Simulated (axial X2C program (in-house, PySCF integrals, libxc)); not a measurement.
**Working with the constants of MgMt**

A bond curve at the PBE0 level, non-relativistic, was computed with an in-house relativistic program for diatomic molecules (basis Mt dyall-v2z [11s10p9d6f], Mg dyall-v2z [7s6p3d] (cores contracted in-house)) for the state M_S = 1/2, Λ = 0 (beyond evenly filled blocks: σα). Its fit gives Re = 2.5468 Å, ωe = 253.1 cm⁻¹, ωexe = 1.56 cm⁻¹ and αe = 9.226e-04 cm⁻¹; the masses are 278.0000 and 23.9850 u. The Hamiltonian is X2C with the speed of light multiplied by 100, the non-relativistic limit, so these are model numbers and not those of the real molecule.

**Question.** Find the reduced mass, Be and the force constant.

**Answer.** From the PBE0 values: μ = 22.0800 u. Be = 16.8576/(μ Re²) = 0.1177 cm⁻¹. k = 5.8918×10⁻⁷ μ ωe² = 0.833 mdyn/Å.

**Question.** A Morse curve ties αe to the other constants (Pekeris). How well does that hold?

**Answer.** αe(Morse) = 6Be²/ωe × (√(ωexe/Be) − 1) = 8.673e-04 cm⁻¹; the PBE0 curve gives 9.226e-04 cm⁻¹, a ratio of 0.94.

**Question.** Estimate De from a Morse curve and compare with the computed well depth of 1.101 eV to Mt + Mg.

**Answer.** De(Morse) = ωe²/(4ωexe) = 1.273 eV against 1.101 eV computed, a ratio of 1.16. The extrapolation overshoots: the well softens faster than a Morse curve, or the lowest atomic limit lies below the one to which the curve heads.

**Question.** Where do the fundamental and the first overtone lie?

**Answer.** ν(1←0) = ωe − 2ωexe = 250.0 cm⁻¹; ν(2←0) = 2ωe − 6ωexe = 496.8 cm⁻¹.

**Question.** Estimate the centrifugal constant by the Kratzer relation.

**Answer.** D = 4Be³/ωe² = 1.02e-07 cm⁻¹.

One determinant describes the state; a PBE0 search over occupations chose it and may have missed a lower one. Dissociation energies refer to the lowest single-determinant-based atoms at the same level and basis. PBE0 can misorder states that lie within some tenths of an eV, so this need not be the ground state of the molecule. The nearest other spin-free determinant of the search, M_S = 1/2, Λ = 2, lies 0.07 eV up at the distance of the search. The levels of this run spread widely (ωe from 214 to 291 cm⁻¹), so these constants depend on the method.

The run behind this (2 atoms in its input) took 8.2 s of wall time on one thread (processor not recorded).
